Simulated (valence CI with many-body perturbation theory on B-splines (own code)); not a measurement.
## Hs⁴⁵⁺: magnetic and hyperfine properties of the levels

Computed by valence CI with perturbative core correlation (CI+MBPT): three valence electrons over a frozen Dirac-Fock core [Kr] 4d10 4f14, a basis of 11 s, 11 p, 9 d, 7 f, 5 g, 2 h, 1 i functions for each j, with the one-electron correlation potential Σ1, the two-electron term Σ2, the three-electron term Σ3, Breit, model QED; selected CI, second order for the rest (own B-spline code, finite nucleus).

No measured spectrum was set against this ion. As an estimate, large intervals hold to a few tenths of a per cent, small ones and those within an open d or f shell to about a per cent. The list stops below the first excitations out of the core. The start configuration was taken from a lighter ion of the sequence.

A/g_I is the dipole constant over the nuclear g factor μ/I (μ in nuclear magnetons, uniformly magnetised nucleus), B/Q the quadrupole constant per barn. Both hold the static response of the core; the bare values leave it out. Large factors of s and p1/2 electrons are usually good to 5 to 10 %; those of open d and f shells near neutrality can be off by tens of per cent, and small factors of p3/2, d and f electrons come from cancelling terms and can be off by a factor of two or in sign, in half-filled shells by more. B is blank for J = 1/2, where it vanishes, and for nearly pure S terms. Energies count from the lowest level.

Levels are named by their leading jj configuration (3d3/2^4 stands for four electrons in 3d with j = 3/2), which in mixed levels can hold well under half, so a name can repeat and another be missing. Letters in brackets count levels of one name in rising energy.

```tsv
Level	E (cm⁻¹)	g	A/g_I (MHz)	A/g_I bare	B/Q (MHz/b)	B/Q bare
(5s^2 5p1/2) J=1/2	0	0.659	1840000	1780000		
(5s 5p1/2^2) J=1/2	836670	2.069	4610000	4450000		
(5s^2 5p3/2) J=3/2	1724800	1.329	68600	63500	172000	165000
(5s 5p1/2 5p3/2) J=3/2 [a]	2467200	1.629	873000	839000	142000	136000
(5s 5p1/2 5p3/2) J=5/2	2526300	1.339	1330000	1280000	143000	137000
(5s 5p1/2 5p3/2) J=3/2 [b]	2597600	1.021	121000	114000	90100	86400
(5s 5p1/2 5p3/2) J=1/2	2602900	1.294	-2010000	-1950000
```

Timing: the calculation behind this needed 95 s (wall time) on one thread of Arm Neoverse V1. The host was shared, so the time is rough.
